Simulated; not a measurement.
Values are calculated unless marked as measured or tabulated.
Species: At35+. Configuration: [Kr] 4d10 4f4 (the NIST ground configuration).

Code: a radial shooting solver on a logarithmic mesh with Libxc functionals. Model: scalar-relativistic Kohn-Sham, SCAN, spin-polarised, spherical densities, finite nucleus; open shells are filled with parallel spins first (spin-orbit coupling, left out, can overturn this in heavy ions); meta-GGA in the generalised Kohn-Sham scheme; Fermi nuclear charge, rms radius 5.5391 fm.

Energy parts (eV):
| part | energy |
|---|---|
| total | -604007.86 |
| kinetic | 692097.58 |
| electron-nucleus | -1444878.39 |
| Hartree | 158534.10 |
| exchange-correlation | -9761.15 |

Orbitals (lengths in bohr, moments of r in powers of bohr):
1s up: occ. 1; eigenvalue (eV) -97302.46; <r> 0.01529
1s down: occ. 1; eigenvalue (eV) -97302.48; <r> 0.01529
2s up: occ. 1; eigenvalue (eV) -18765.09; <r> 0.06428
2s down: occ. 1; eigenvalue (eV) -18764.67; <r> 0.06428
2p up: occ. 3; eigenvalue (eV) -16159.41; <r> 0.05882
2p down: occ. 3; eigenvalue (eV) -16159.07; <r> 0.05882
3s up: occ. 1; eigenvalue (eV) -5594.172; <r> 0.1652
3s down: occ. 1; eigenvalue (eV) -5587.455; <r> 0.1651
3p up: occ. 3; eigenvalue (eV) -4849.653; <r> 0.1676
3p down: occ. 3; eigenvalue (eV) -4842.382; <r> 0.1674
3d up: occ. 5; eigenvalue (eV) -4126.785; <r> 0.1521
3d down: occ. 5; eigenvalue (eV) -4120.875; <r> 0.1519
4s up: occ. 1; eigenvalue (eV) -2232.914; <r> 0.3472
4s down: occ. 1; eigenvalue (eV) -2222.618; <r> 0.3478
4p up: occ. 3; eigenvalue (eV) -1972.556; <r> 0.3647
4p down: occ. 3; eigenvalue (eV) -1962.848; <r> 0.3654
4d up: occ. 5; eigenvalue (eV) -1690.431; <r> 0.3694
4d down: occ. 5; eigenvalue (eV) -1680.334; <r> 0.3703
4f up: occ. 4; eigenvalue (eV) -1402.850; <r> 0.3496

The highest occupied level is 4f up at -1402.9 eV. The electron density at the nucleus is 3.802e+06 e/bohr^3 (large components only).

Empty levels of this run are not shown, since the potential may be unsettled where no density lies.

Timing: the run behind this took 0.24 s of wall time on one thread (processor not recorded).
